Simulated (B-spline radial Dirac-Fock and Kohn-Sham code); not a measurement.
# Fr³⁺: scattering cross sections and density moments

System: the Fr³⁺ ion, configuration [Xe] 4f14 5d10 6s2 6p4.

Input of the calculation (task.json; shells as n, l, electrons):

```json
{"items": [{
  "Z": 87,
  "q": 3,
  "cfg": [[1, 0, 2], [2, 0, 2], [2, 1, 6], [3, 0, 2], [3, 1, 6], [3, 2, 10], [4, 0, 2], [4, 1, 6], [4, 2, 10], [4, 3, 14], [5, 0, 2], [5, 1, 6], [5, 2, 10], [6, 0, 2], [6, 1, 4]],
  "A": 223,
  "rrms": 5.6951,
  "do": ["scatter"],
  "s": [0.0, 0.05, 0.1, 0.15, 0.2, 0.25, 0.3, 0.35, 0.4, 0.45, 0.5, 0.6, 0.7, 0.8, 0.9, 1.0, 1.1, 1.2, 1.4, 1.6, 1.8, 2.0, 2.5, 3.0, 3.5, 4.0, 5.0, 6.0],
  "pz": [0, 0.1, 0.2, 0.3, 0.4, 0.5, 0.6, 0.8, 1.0, 1.2, 1.4, 1.6, 1.8, 2.0, 2.5, 3.0, 4.0, 5.0, 7.0, 10.0, 15.0, 20.0, 30.0, 40.0, 60.0, 100.0],
  "hv_scatter": [1000, 5000, 10000, 20000, 30000, 50000, 100000, 500000]
}]}
```

Run with: `python xray_run.py task.json out`

Calculated with a B-spline atomic structure program, using Dirac-Fock orbitals of the configuration average with a finite nucleus.

* Sum of ⟨r⟩: 44.32 bohr
* Sum of ⟨r²⟩: 50.35 bohr²
* Sum of ⟨1/r⟩: 712.02 per bohr
* Langevin diamagnetic susceptibility: -39.9 × 10⁻⁶ cm³/mol
* Lamb shielding (α²/3)Σ⟨1/r⟩: 12640 ppm

Coherent scattering is the Thomson cross section weighted by f₀², without anomalous dispersion; incoherent scattering is Klein-Nishina weighted by S. The Lamb formula is the non-relativistic shielding expression. Electron correlation is left out.

```tsv
hν (keV)	coherent (b)	incoherent (b)	incoherent per electron (b)
1	4566	0.7720	0.00919
5	3118	7.921	0.0943
10	1931	14.73	0.175
20	927.8	23.14	0.275
30	545.9	27.88	0.332
50	262.6	32.58	0.388
100	85.68	34.43	0.410
500	4.682	23.62	0.281
```

Incoherent scattering overtakes coherent scattering between 100 and 500 keV.
